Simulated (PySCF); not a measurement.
Several orderings of computed values.

All species are isolated and taken at one optimised geometry, non-relativistic unless stated. Electronic properties by PySCF.

The conformers computed, where there is a choice (atom-mapped SMILES and torsion angles):
- `[CH3:1]/[CH:2]=[P:3]/[c:4]1[cH:5][cH:6][cH:7][n:8][cH:9]1`: C2–P3–C4–C5 -97°
- `[CH2:1]=[CH:2][c:3]1[n:4][cH:5][p:6][cH:7][c:8]1[CH3:9]`: C1–C2–C3–N4 0°
- `[CH:1]#[C:2][C@H:3]([CH3:4])[NH:5][CH3:6]`: C2–C3–N5–C6 -64°
- `[F:1][CH2:2][C:3]([F:4])([F:5])[C:6]([F:7])([F:8])[F:9]`: F1–C2–C3–F4 167°, C2–C3–C6–F7 -74°
- `[CH:1]#[C:2][CH2:3][C@H:4]([CH3:5])[NH2:6]`: C2–C3–C4–C5 -172°, H–N6–C4–C3 -57°, H–N6–C4–C3 -177°
- `[CH2:1]=[CH:2][c:3]1[p:4][cH:5][n:6][cH:7][c:8]1[CH3:9]`: C1–C2–C3–P4 -2°
- `[CH3:1][CH2:2][CH2:3][CH2:4][C:5]#[N:6]`: C1–C2–C3–C4 -178°, C2–C3–C4–C5 65°

(1) Rank by static isotropic polarisability, highest first (CAM-B3LYP/def2-SVPD at GFN2-xTB geometries).
A. `C[C@H](NC)C#C`
B. `FCC(F)(F)C(F)(F)F`
C. `C/C=P/c1cccnc1`
D. `c1ccc2[nH]ccc2c1`
E. `CC(C)(C)C#N`
F. `c1cc2cccn2cc1`
G. `C=Cc1ncpcc1C`

(2) Rank by dipole moment, highest first (CAM-B3LYP/def2-SVPD at GFN2-xTB geometries).
A. `C#C[C@H](C)NC`
B. `FCC(F)(F)C(F)(F)F`
C. `C1=CC2=CC=CN2C=C1`
D. `C/C=P/c1cccnc1`
E. `CC(C)(C)C#N`

(3) Rank by lowest triplet excitation (Tamm–Dancoff), highest first (TDA CAM-B3LYP/def2-SVPD at GFN2-xTB geometries).
A. `CC(C)(C)C#N`
B. `C#C[C@H](C)NC`
C. `c1ccn2cccc2c1`
D. `FC(F)(CF)C(F)(F)F`
E. `c1ccc2[nH]ccc2c1`

(4) By how much do the two ends of that ranking differ?

(5) Rank by electronic spatial extent ⟨r²⟩ about the centre of nuclear charge, highest first (CAM-B3LYP/def2-SVPD at GFN2-xTB geometries).
A. `CC(C)(C)C#N`
B. `C=Cc1ncpcc1C`
C. `C#CC[C@H](C)N`
D. `n12cccc1cccc2`

(6) Give the two extremes of that set in Å².

(7) Rank by smallest rotational constant, lowest first (GFN2-xTB).
A. `C#C[C@H](C)NC`
B. `c1ccn2cccc2c1`
C. `CCCCC#N`
D. `C=Cc1pcncc1C`
E. `C(=P\c1cnccc1)/C`
F. `FCC(F)(F)C(F)(F)F`

(8) Rank by HOMO energy, highest first (CAM-B3LYP/def2-SVPD at GFN2-xTB geometries).
A. `c1c[nH]c2ccccc21`
B. `C(C(CF)(F)F)(F)(F)F`
C. `CC(C)(C)C#N`
D. `C1=CC2=CC=CN2C=C1`
E. `C#C[C@H](C)NC`
F. `C=Cc1ncpcc1C`

(9) By how much do the two ends of that ranking differ?

## Answers

(1) G (119.5 au), C (113.4 au), F (99.1 au), D (96.7 au), A (67.4 au), E (63.1 au), B (42.8 au).

(2) E (4.14 D), D (2.42 D), B (2.18 D), C (1.18 D), A (0.49 D).

(3) D (8.85 eV), A (6.59 eV), B (5.47 eV), E (3.58 eV), C (2.83 eV).

(4) By 6.02 eV, between `FCC(F)(F)C(F)(F)F` and `c1ccn2cccc2c1`.

(5) B (1414 bohr²), D (979 bohr²), C (703 bohr²), A (594 bohr²).

(6) `CC(C)(C)C#N`: 166 Å²; `C=Cc1ncpcc1C`: 396 Å².

(7) E (0.715 GHz), D (0.846 GHz), B (1.199 GHz), F (1.304 GHz), C (1.592 GHz), A (1.986 GHz).

(8) D (-6.61 eV), A (-7.15 eV), F (-7.75 eV), E (-8.10 eV), C (-10.69 eV), B (-11.95 eV).

(9) By 5.34 eV, between `c1ccn2cccc2c1` and `FCC(F)(F)C(F)(F)F`.

Time and hardware: 10 timed runs behind this (inputs of 11 to 17 atoms) needed 30 s to 2.5 min of wall time each (median 51 s), on one thread of various AMD EPYC, Arm Neoverse and Intel Xeon processors (where recorded). Some hosts were shared with other jobs.
